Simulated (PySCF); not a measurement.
Computed vibrations of Ra2OF2

Ra2OF2 (singlet). PySCF 2.14.0, RKS BP86, Ra CRENBL with ECP78, O def2-SVP, F def2-SVP; non-relativistic Hamiltonian with scalar-relativistic core potentials where named; density fitting; no spin-orbit coupling. Central differences of gradients.

```xyz
5

Ra    0.0000    0.0000    2.4469
Ra    0.0000    0.0000   -2.4469
O     0.0000    0.0000    0.0000
F     0.0000    0.0000    4.8670
F     0.0000    0.0000   -4.8670
```

Run from Python with OMP_NUM_THREADS=2. Where DIIS fails, smearing, a level shift and second-order steps follow.
It took 33 s on 2 threads of Arm Neoverse V1 (shared host).

Problem. What are the harmonic wavenumbers and infrared intensities?

Solution. Modes are labelled in D∞h; negative numbers are unstable modes, those under 60 cm⁻¹ near the noise; a finer grid moves soft modes by up to 10 cm⁻¹.
```tsv
cm⁻¹	km/mol	symmetry
-137	–	πu
-137	–	πu
-102	–	πg
-102	–	πg
-38	–	πu
-38	–	πu
103	0.0	σg+
359	431.6	σu+
378	0.0	σg+
520	266.9	σu+
```

Problem. Is this a minimum?

Solution. No: 6 unstable; the lowest moves the atoms so:
```
Ra   0.07 -0.01  0.00
Ra   0.07 -0.01  0.00
O   -0.72  0.14  0.00
F   -0.47  0.09  0.00
F   -0.47  0.09  0.00
```
